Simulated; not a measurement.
An input meant for the cluster As₆P₂ (charge 0, triplet; atoms displaced at random, 0.03 Å in each coordinate).

```yaml
crystal:
  periodic: [false, false, false]
  atoms:
    - {symbol: P, position_ang: [-1.015756, 0.000984, -1.588681]}
    - {symbol: P, position_ang: [0.563986, -1.833357, 0.747411]}
    - {symbol: As, position_ang: [-0.054796, 2.416654, 1.165305]}
    - {symbol: As, position_ang: [2.133013, -0.411808, -0.165121]}
    - {symbol: As, position_ang: [0.686712, 1.488174, -1.015359]}
    - {symbol: As, position_ang: [0.705672, -1.725138, -1.664552]}
    - {symbol: As, position_ang: [-1.658465, -0.948269, 0.537137]}
    - {symbol: As, position_ang: [-1.370991, 0.954781, 2.051604]}
basis:
  gaussian: {orbitals: def2-SVP}
magnetization: {spin_polarized: true, initial_magnetization: 2}
hamiltonian: {xc: {name: HF}}
correlation: {method: mp2, frozen_orbitals: {P: 0}}
```

```sh
$ dft run in.yaml --threads 4 --pin off --events-out ev --progress --plain --max-ram 6963MiB
```

Shortened log:

```
Functional definition: HF
Error: "frozen_orbitals" has no count for As
```

**Question.** What is wrong with this run?

**Answer.** Frozen orbitals are typed for one element alone, and the program wants a count for each (the count typed has to fit that element's core, too). The input was rejected before any iteration.

Cost: the run behind this (8 atoms in its input) lasted 0.05 s of wall time on 4 threads of Arm Neoverse V1. The host was shared with other jobs. The program was a development build.
